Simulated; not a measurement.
All-electron atom: the lawrencium ion Lr17+ in [Hg] 5f5.5 6f0.5 (fractional occupations, a model configuration). All-electron calculation, scalar-relativistic Kohn-Sham, SCAN, spin-unpolarised, spherical densities, finite nucleus; meta-GGA in the generalised Kohn-Sham scheme; Fermi nuclear charge, rms radius 5.95 fm (estimated from 0.836 A^(1/3) + 0.57 fm). Program: a radial shooting solver on a logarithmic mesh with Libxc functionals.

Normalised radial functions P(r) = r R(r), r in bohr:

r	4f	5p	5d
0.001816	0.0000	0.0234	0.0003
0.002442	0.0000	0.0367	0.0006
0.003256	0.0000	0.0565	0.0012
0.004378	0.0000	0.0870	0.0025
0.005839	0.0001	0.1304	0.0052
0.007851	0.0003	0.1925	0.0110
0.01047	0.0009	0.2714	0.0225
0.01408	0.0025	0.3654	0.0457
0.01878	0.0068	0.4498	0.0877
0.02525	0.0184	0.4860	0.1629
0.03367	0.0462	0.4094	0.2772
0.04527	0.1127	0.1573	0.4315
0.06038	0.2496	-0.2372	0.5728
0.08118	0.5127	-0.6042	0.5970
0.1083	0.9171	-0.5948	0.3640
0.1456	1.4358	-0.0087	-0.1740
0.1942	1.8588	0.7496	-0.7230
0.261	1.9450	0.8437	-0.7810
0.3482	1.5711	-0.1058	-0.0675
0.4681	0.9197	-1.2884	0.9803
0.6243	0.3740	-1.5368	1.4578
0.8394	0.0920	-0.9052	1.1035
1.119	0.0128	-0.2898	0.4867
1.505	0.0007	-0.0425	0.1101
2.007	0.0000	-0.0026	0.0117
2.699	0.0000	0.0000	0.0004
3.6	0.0000	0.0000	0.0000
4.84	0.0000	0.0000	0.0000

4f: eigenvalue -1021.0 eV, 0 radial nodes, <r> = 0.289 bohr, 90 % of the charge inside 0.441 bohr. 5p: eigenvalue -674.65 eV, 3 radial nodes at r = 0.0512, 0.146, 0.340 bohr, <r> = 0.598 bohr, 90 % of the charge inside 0.844 bohr. 5d: eigenvalue -504.56 eV, 2 radial nodes at r = 0.134, 0.355 bohr, <r> = 0.669 bohr, 90 % of the charge inside 0.957 bohr.

Cost: the run behind this took 0.16 s (wall time) on one thread (processor not recorded).
